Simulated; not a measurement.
Species: Lr97+. Configuration: [He] 2s2 2p2. Calculated with a radial shooting solver on a logarithmic mesh with Libxc functionals: non-relativistic Kohn-Sham, TPSS, spin-polarised, spherical densities, point nucleus; open shells are filled with parallel spins first (spin-orbit coupling, left out, can overturn this in heavy ions); meta-GGA in the generalised Kohn-Sham scheme; relativity is left out, which matters for an element this heavy.

Normalised radial functions P(r) = r R(r), r in bohr:

r,1s up,2s down
0.001395,2.5151,0.8682
0.00186,3.1975,1.1014
0.002481,4.0007,1.3727
0.003309,4.9000,1.6690
0.004413,5.8334,1.9596
0.005839,6.6654,2.1820
0.007788,7.2762,2.2582
0.01039,7.4307,2.0532
0.01385,6.9438,1.4260
0.01848,5.7652,0.2853
0.02445,4.1392,-1.2528
0.03261,2.3970,-2.9465
0.04349,1.0526,-4.1544
0.05801,0.3198,-4.2791
0.07737,0.0594,-3.2402
0.1024,0.0062,-1.7523
0.1365,0.0003,-0.5975
0.1821,0.0000,-0.1137

1s up: eigenvalue -139600 eV, 0 radial nodes, <r> = 0.0146 bohr, 90 % of the charge inside 0.0260 bohr. 2s down: eigenvalue -33531 eV, 1 radial node at r = 0.0196 bohr, <r> = 0.0595 bohr, 90 % of the charge inside 0.0906 bohr.

Timing: the run behind this took 0.05 s of wall time on one thread (processor not recorded).
